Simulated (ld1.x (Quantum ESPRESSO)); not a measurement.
**Pseudopotential generation for holmium: PAW, LDA (PZ), scalar-relativistic.**

Input for ld1.x (Quantum ESPRESSO) 7.5:

```
&input
   title='Ho', zed=67., rel=1, dft='PZ', iswitch=3,
   config='[Xe] 4f10.5 5d0.5 6s2 6p0',
   nld=4, rlderiv=3.00, eminld=-14.0, emaxld=5.0, deld=0.04
 /
 &inputp
   pseudotype=3, lpaw=.true., tm=.true., lloc=-2, rcloc=1.30,
   nlcc=.false.,
   which_augfun='BESSEL', rmatch_augfun=0.65,
   file_pseudopw='Ho.UPF', file_wfcaegen='ae.wfc', file_wfcncgen='nc.wfc', file_beta='beta', file_chi='chi', file_wfcusgen='us.wfc'
 /
8
5S  1  0   2.00   0.00  1.95  2.30  0.0
6S  2  0   2.00   0.00  1.95  2.30  0.0
5P  2  1   6.00   0.00  2.30  2.75  0.0
6P  3  1   0.00   0.00  2.30  2.75  0.0
4D  3  2  10.00   0.00  0.90  0.95  0.0
5D  4  2   0.50   0.00  0.90  0.95  0.0
4F  4  3  10.50   0.00  0.95  1.05  0.0
4F  4  3   0.00  -0.10  0.95  1.05  0.0
 &test
   configts(1)='4d10 4f10.5 5s2 5p6 5d0.5 6s2 6p0'
 /
```

Command:

```bash
ld1.x < Ho.in > Ho.out
```

Resulting log (shortened: banner, matrices, multipoles, cross overlaps and the repeated all-electron block are left out):

```
Program LD1 v.7.5
     --------------------------- All-electron run ----------------------------

     Ho
     scalar relativistic calculation

     atomic number is 67.00
     dft =PZ   lsd =0 sic =0 latt =0  beta=0.20 tr2=1.0E-14
     Exchange-correlation= PZ
                           (   1   1   0   0   0   0   0)
     mesh =1265 r(mesh) =  99.01857 a.u. xmin = -7.00 dx = 0.01250
     1 Ry =  13.60569312 eV, c = 137.03599908

     n l     nl                  e(Ry)          e(Ha)          e(eV)
     1 0     1S 1( 2.00)     -4075.7653     -2037.8827    -55453.6120
     2 0     2S 1( 2.00)      -682.0290      -341.0145     -9279.4767
     2 1     2P 1( 6.00)      -604.4791      -302.2395     -8224.3566
     3 0     3S 1( 2.00)      -152.5074       -76.2537     -2074.9687
     3 1     3P 1( 6.00)      -128.8123       -64.4062     -1752.5810
     4 0     4S 1( 2.00)       -30.2927       -15.1463      -412.1529
     4 1     4P 1( 6.00)       -22.4866       -11.2433      -305.9460
     3 2     3D 1(10.00)       -98.6907       -49.3453     -1342.7548
     5 0     5S 1( 2.00)        -3.8634        -1.9317       -52.5644
     5 1     5P 1( 6.00)        -2.0336        -1.0168       -27.6683
     4 2     4D 1(10.00)       -11.9418        -5.9709      -162.4770
     4 3     4F 1(10.50)        -0.4682        -0.2341        -6.3697
     5 2     5D 1( 0.50)        -0.1330        -0.0665        -1.8096
     6 0     6S 1( 2.00)        -0.3130        -0.1565        -4.2585
     6 1     6P 1( 0.00)        -0.0972        -0.0486        -1.3226

     final scf error:  8.4E-15 reached in  34 iterations

     Etot =  -25216.420744 Ry,  -12608.210372 Ha, -343086.882302 eV

     Ekin =   27267.831595 Ry,   13633.915798 Ha,  370997.748817 eV
     Encl =  -61800.369820 Ry,  -30900.184910 Ha, -840836.866657 eV
     Eh   =    9840.081082 Ry,    4920.040541 Ha,  133881.123502 eV
     Exc  =    -523.963601 Ry,    -261.981801 Ha,   -7128.887964 eV

     normalization and overlap integrals

     s(1S/1S) =  1.000000  <r> =   0.0208  <r2> =    0.0006  r(max) =   0.0132
     s(2S/2S) =  1.000000  <r> =   0.0881  <r2> =    0.0092  r(max) =   0.0749
     s(2P/2P) =  1.000000  <r> =   0.0781  <r2> =    0.0074  r(max) =   0.0605
     s(3S/3S) =  1.000000  <r> =   0.2301  <r2> =    0.0605  r(max) =   0.2113
     s(3P/3P) =  1.000000  <r> =   0.2291  <r2> =    0.0608  r(max) =   0.2086
     s(4S/4S) =  1.000000  <r> =   0.5189  <r2> =    0.3040  r(max) =   0.4821
     s(4P/4P) =  1.000000  <r> =   0.5501  <r2> =    0.3444  r(max) =   0.5068
     s(3D/3D) =  1.000000  <r> =   0.2080  <r2> =    0.0508  r(max) =   0.1687
     s(5S/5S) =  1.000000  <r> =   1.2672  <r2> =    1.8098  r(max) =   1.1278
     s(5P/5P) =  1.000000  <r> =   1.5043  <r2> =    2.5816  r(max) =   1.2941
     s(4D/4D) =  1.000000  <r> =   0.5958  <r2> =    0.4123  r(max) =   0.5196
     s(4F/4F) =  1.000000  <r> =   0.8223  <r2> =    0.9172  r(max) =   0.5196
     s(5D/5D) =  1.000000  <r> =   3.0809  <r2> =   12.0605  r(max) =   2.0043
     s(6S/6S) =  1.000000  <r> =   3.8913  <r2> =   17.2613  r(max) =   3.2635
     s(6P/6P) =  1.000000  <r> =   5.5885  <r2> =   36.0829  r(max) =   4.5736

     ------------------------ End of All-electron run ------------------------

     --------------------- Generating PAW atomic setup --------------------

      Generating local potential from pseudized AE potential:
      Matching radius rcloc =   1.3000
      Enforcing V''(0)=0 (lloc=-2)

      Local pseudo, rcloc= 1.310 Estimated cut-off energy=    18.50 Ry

      Computing core charge for PAW:

       r > 0.34 : true rho core
       r < 0.34 : rho core = a sin(br)/r    a= 157.76  b=   7.44

      Integrated core pseudo-charge :  16.26
      Wfc-us  5S rcutus= 2.329  Estimated cut-off energy=    10.49 Ry
      Wfc-us  6S rcutus= 2.329  Estimated cut-off energy=    21.41 Ry
      Wfc-us  5P rcutus= 2.774  Estimated cut-off energy=    11.35 Ry
      Wfc-us  6P rcutus= 2.774  Estimated cut-off energy=    21.34 Ry
      Wfc-us  4D rcutus= 0.947  Estimated cut-off energy=   135.71 Ry
      Wfc-us  5D rcutus= 0.947  Estimated cut-off energy=   237.04 Ry
      Wfc-us  4F rcutus= 1.046  Estimated cut-off energy=   144.03 Ry
      Wfc-us  4F rcutus= 1.046  Estimated cut-off energy=   146.63 Ry

     Required augmentation: BESSEL   radius:    0.650000
     Suggested rho cutoff for augmentation: 365.12 Ry

     Estimated PAW energy =-1446.340753 Ryd

     ------------------- End of pseudopotential generation -------------------

     Computing logarithmic derivative in   3.00891
     Computing logarithmic derivative in   3.00891
     Computing the partial wave expansion
     R is outside the sphere for l=    0 j= 0.00
     R is outside the sphere for l=    0 j= 0.00
     R is outside the sphere for l=    1 j= 0.00
     R is outside the sphere for l=    1 j= 0.00
     R is outside the sphere for l=    2 j= 0.00
     R is outside the sphere for l=    2 j= 0.00
     R is outside the sphere for l=    3 j= 0.00
     R is outside the sphere for l=    3 j= 0.00

     ---------------------- Testing the pseudopotential ----------------------

     Ho
     scalar relativistic calculation

     atomic number is 67.00   valence charge is 31.00
     dft = SLA  PZ   NOGX NOGC   lsd =0 sic =0 latt =0  beta=0.20 tr2=1.0E-14
     mesh =1265 r(mesh) =  99.01857 xmin = -7.00 dx = 0.01250

     n l     nl             e AE (Ry)        e PS (Ry)    De AE-PS (Ry)
     3 2     4D   1(10.00)      -11.94184      -11.94182       -0.00002
     4 3     4F   1(10.50)       -0.46816       -0.46814       -0.00003
     1 0     5S   1( 2.00)       -3.86342       -3.86341       -0.00000
     2 1     5P   1( 6.00)       -2.03358       -2.03357       -0.00001
     4 2     5D   1( 0.50)       -0.13300       -0.13297       -0.00003
     2 0     6S   1( 2.00)       -0.31300       -0.31301        0.00001
     3 1     6P   1( 0.00)       -0.09721       -0.09721        0.00000

     eps = 8.3E-15  iter = 24

     Etot =  -25216.420744 Ry,  -12608.210372 Ha, -343086.882302 eV
     Etotps = -1446.340619 Ry,    -723.170309 Ha,  -19678.466613 eV

     Ekin =    1430.549382 Ry,     715.274691 Ha,   19463.615888 eV
     Encl =   -3242.801687 Ry,   -1621.400844 Ha,  -44120.564614 eV
     Ehrt =     889.875378 Ry,     444.937689 Ha,   12107.371305 eV
     Ecxc =    -523.963691 Ry,    -261.981846 Ha,   -7128.889192 eV

     ---------------------- End of pseudopotential test ----------------------
```

The ghost test of this file was not conclusive. Its overlap operator is not positive definite in a basis up to 400 Ry (lowest eigenvalue p -0.40), so the file is unfit for use: the generalised eigenproblem breaks down once the basis is large enough, and its test numbers describe a broken file.

Generation and configuration tests took about 2.3 s on one core of a shared server CPU.

Transferability test of the new file with ld1.x, input:

```
&input
   title='Ho', zed=67., rel=1, dft='PZ', iswitch=2,
   config='[Xe] 4f10.5 5d0.5 6s2 6p0'
 /
 &test
   file_pseudo='Ho.UPF', nconf=10,
   configts(1)='4d10 4f10.5 5s2 5p6 5d0.5 6s2 6p0',
   configts(2)='4d10 4f11 5s2 5p6 5d0 6s2 6p0',
   configts(3)='4d10 4f11 5s2 5p6 5d0 6s1 6p0',
   configts(4)='4d10 4f11 5s2 5p6 5d0 6s0 6p0',
   configts(5)='4d10 4f10 5s2 5p6 5d0 6s0 6p0',
   configts(6)='4d10 4f11 5s2 5p6 5d0 6s0 6p2',
   configts(7)='4d10 4f11 5s2 5p6 5d1 6s0 6p0',
   configts(8)='4d10 4f11 5s2 5p5 5d0 6s2 6p0',
   configts(9)='4d10 4f10.5 5s2 5p6 5d0.5 6s2 6p0', lsdts(9)=1,
   configts(10)='4d10 4f11 5s2 5p6 5d0 6s2 6p0', lsdts(10)=1
 /
```

```bash
ld1.x < Ho.test.in > Ho.test.out
```

Pseudopotential blocks of its output, shortened (energy terms left out):

```
     ---------------------- Testing the pseudopotential ----------------------

     n l     nl             e AE (Ry)        e PS (Ry)    De AE-PS (Ry)
     3 2     4D   1(10.00)      -11.94184      -11.94182       -0.00002
     4 3     4F   1(10.50)       -0.46816       -0.46814       -0.00003
     1 0     5S   1( 2.00)       -3.86342       -3.86341       -0.00000
     2 1     5P   1( 6.00)       -2.03358       -2.03357       -0.00001
     4 2     5D   1( 0.50)       -0.13300       -0.13297       -0.00003
     2 0     6S   1( 2.00)       -0.31300       -0.31301        0.00001
     3 1     6P   1( 0.00)       -0.09721       -0.09721        0.00000

     eps = 8.6E-15  iter = 22

     Etot =  -25216.420744 Ry,  -12608.210372 Ha, -343086.882302 eV
     Etotps = -1446.340617 Ry,    -723.170308 Ha,  -19678.466582 eV

     ---------------------- End of pseudopotential test ----------------------
```

The test run then stopped with an error in new_paw_hamiltonian: “negative rho”.
